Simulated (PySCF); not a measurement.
This PySCF input asks for the NMR shieldings of SMILES COC[P-]P(C)C, [C4H11OP2]-; the geometry comes from GFN2-xTB.

```python
import basis_set_exchange as bse
import numpy as np
from pyscf import gto, dft
from pyscf.prop import nmr

atoms = """
C     2.433474   -1.005256   -0.031267
O     1.476489   -0.275834    0.678905
C     1.151351    0.950526    0.036971
P     0.610947    0.917653   -1.753341
P    -1.399327    0.202845   -1.664971
C    -2.259614    1.310365   -0.419942
C    -1.316630   -1.303784   -0.561335
H     3.420060   -0.518356    0.020959
H     2.488390   -1.998093    0.418746
H     2.136515   -1.075438   -1.085666
H     2.039841    1.603194    0.045326
H     0.391912    1.411002    0.675292
H    -3.306536    1.015825   -0.342053
H    -2.197416    2.336729   -0.781382
H    -1.790966    1.242976    0.563686
H    -2.326136   -1.622673   -0.299073
H    -0.818783   -2.098801   -1.117246
H    -0.742331   -1.086563    0.339973
"""
names = dict.fromkeys(["C", "O", "P", "H"], "pcSseg-1")
basis = {el: gto.basis.parse(bse.get_basis(n, elements=[el], fmt="nwchem")) for el, n in names.items()}
mol = gto.M(atom=atoms, basis=basis, charge=-1, verbose=0)
mf = dft.RKS(mol, xc="PBE0")
mf.grids.level = 2
mf.grids.alignment = dft.numint.BLKSIZE   # the property module wants whole blocks of grid points
mf.conv_tol = 1e-9
mf.kernel()

calc = nmr.RKS(mf)   # GIAO
C = mf.mo_coeff
Co = C[:, mf.mo_occ > 0]
resp = mf.gen_response(singlet=True, hermi=2)
def vind(x):   # induced exchange potential for any number of trial vectors
    d = np.einsum("pi,xij,qj->xpq", C, 2 * x.reshape(-1, C.shape[1], Co.shape[1]), Co, optimize=True)
    return np.einsum("xpq,pi,qj->xij", resp(d - d.transpose(0, 2, 1)), C, Co, optimize=True).ravel()
mo1, _ = nmr.rhf.solve_mo1(calc, with_cphf=vind)
sigma = calc.kernel(mo1)
for i, s in enumerate(sigma):   # ppm
    print("%2d %-2s %9.2f" % (i, mol.atom_pure_symbol(i), np.trace(s) / 3))
```

Task: What does it print?

Result: 
```
 0 C     135.71
 1 O     302.78
 2 C     114.74
 3 P     478.76
 4 P     395.69
 5 C     168.01
 6 C     161.90
 7 H      29.93
 8 H      29.28
 9 H      25.19
10 H      28.00
11 H      25.81
12 H      30.93
13 H      31.54
14 H      29.77
15 H      31.10
16 H      31.08
17 H      29.72
```

These numbers come from an equivalent density-fitted implementation of the same equations, which agrees with the script to about 0.01 ppm for H and up to a few tenths of a ppm for heavy atoms, so last digits may differ.

Task: Turn these shieldings into chemical shifts. Chemical shifts δ = σref − σ; TMS for 13C (186.93 ppm), 1H (31.72 ppm); 17O (336.08 ppm) against H2O; H3PO4 for 31P (318.38 ppm), all at this level.

Result: Averaging equivalent atoms: C 2: 72.2; C 0: 51.2; C 5/6: 22.0; O 1: 33.3; P 4: -77.3; P 3: -160.4; H 10/11: 4.81; H 7/8/9: 3.58; H 12/13/14/15/16/17: 1.03 ppm. Experimental scales use liquid or dissolved standards, which lie at an offset from isolated H2O (liquid H2O: subtract about 36 ppm) and H3PO4.

Size and cost of the density-fitted run: 188 basis functions, about 80 core-seconds.
